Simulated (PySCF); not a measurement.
# Telling isomers of C6H9NO apart by NMR

How the numbers were obtained: geometry from GFN2-xTB, PBE0/pcSseg-1 with gauge-including orbitals, in PySCF 2.14 (no relativistic terms, rapidly exchanging positions averaged, one conformer, no solvent).

δ = σ(ref) − σ, references computed at the same level: $^{1}$H and $^{13}$C vs TMS. Where no couplings were computed, multiplicities follow the n + 1 count of equivalent neighbours, and m marks all less simple cases (inequivalent or close neighbours, rings, F or P nearby). Acid and N–H amide carbonyl carbons lie up to 10 ppm further downfield in solution (hydrogen bonding). Shifts are as computed. Against solution values, carbons near 30 ppm lie about +3 ppm off and those near 130 ppm about +5 ppm (rms about the fit 2.1 ppm; single classes can miss by 10 ppm). Of 1328 compounds with measured shifts, 309 miss one by over three times the rms of a fit or turn the order of signals round; such compounds aren't used in these exercises. Signals without a measured value on file couldn't be tested in this way; 1H shifts scatter by 0.2 ppm about their fit, and single ones miss by 0.5 ppm. Groups on amide-type nitrogens are kept apart (slow C–N rotation). OH and NH positions are gas-phase values without hydrogen bonding to other molecules.

(1) Tabulate the signals of `C=CC/C=C/C(N)=O`, `C=C1CC(NC=O)C1`, `CC(C)C(=O)CC#N`, `CC1=C[C@@H]1N(C)C=O` and their relative energies.

(2) What is the quickest way to tell C=CC/C=C/C(N)=O from CC1=C[C@@H]1N(C)C=O?

(3) What is the quickest way to tell C=C1CC(NC=O)C1 from CC(C)C(=O)CC#N?

(4) What is the quickest way to tell C=CC/C=C/C(N)=O from CC(C)C(=O)CC#N?

Results:

(1) 
```json
{"SMILES": "C=CC/C=C/C(N)=O", "carbon types": "1×C 3×CH 2×CH2", "δC": "165.9, 154.4, 143.8, 126.6, 121.9, 45.5", "δH": "7.34 (m, 1H), 6.21 (m, 1H), 5.58 (d, 1H), 5.41 (m, 1H), 5.30 (m, 1H), 4.69 (br, 1H), 4.48 (br, 1H), 3.05 (m, 2H)", "E rel. (kcal/mol)": "3.1"}
{"SMILES": "C=C1CC(NC=O)C1", "carbon types": "1×C 2×CH 3×CH2", "δC": "158.9, 150.6, 116.6, 42.5, 36.5", "δH": "8.10 (d, 1H), 5.40 (s, 2H), 5.11 (m, 1H), 4.62 (br, 1H), 3.34 (m, 2H), 2.54 (m, 2H)", "E rel. (kcal/mol)": "11.5"}
{"SMILES": "CC(C)C(=O)CC#N", "carbon types": "2×C 1×CH 1×CH2 2×CH3", "δC": "209.8, 119.4, 42.0, 31.6, 21.0", "δH": "3.27 (s, 2H), 3.25 (sept, 1H), 1.20 (d, 6H)", "E rel. (kcal/mol)": "0.0"}
{"SMILES": "CC1=C[C@@H]1N(C)C=O", "carbon types": "1×C 3×CH 2×CH3", "δC": "163.3, 133.5, 112.0, 34.7, 26.3, 14.1", "δH": "8.38 (s, 1H), 7.06 (d, 1H), 3.30 (m, 1H), 2.77 (s, 3H), 2.44 (s, 3H)", "E rel. (kcal/mol)": "35.8"}
```

Energies are electronic energies at PBE0/pcSseg-1 on these geometries, without zero-point or thermal terms, each for the one conformer computed, which needn't be the lowest.

(2) Both give the same number of carbon signals, but DEPT or the intensities differ. The first has a terminal =CH2 carbon at 121.9 ppm, the second a three-membered-ring carbon (CH) at 34.7 ppm. Their most deshielded carbons lie at 165.9 and 163.3 ppm. In the proton spectra the most deshielded non-exchanging signals are 7.34 (m, 1H) and 8.38 (s, 1H).

(3) Both give the same number of carbon signals, but DEPT or the intensities differ. The first has an amide carbonyl carbon (CH) at 158.9 ppm, the second a methyl carbon (CH3) at 21.0 ppm. Their most deshielded carbons lie at 158.9 and 209.8 ppm. In the proton spectra the most deshielded non-exchanging signals are 8.10 (d, 1H) and 3.27 (s, 2H).

(4) Count the carbon signals: 6 against 5. The first has a β carbon of a C=C–C=O unit (CH) at 154.4 ppm, the second an sp3 CH α to a carbonyl at 42.0 ppm. Their most deshielded carbons lie at 165.9 and 209.8 ppm. In the proton spectra the most deshielded non-exchanging signals are 7.34 (m, 1H) and 3.27 (s, 2H).

Timing: 4 timed runs behind this (PBE0/pcSseg-1 NMR shielding; inputs of 17 atoms) needed 18 to 42 s of wall time each, on one thread of various AMD EPYC, Arm Neoverse and Intel Xeon processors. The hosts were shared, so the times are rough.
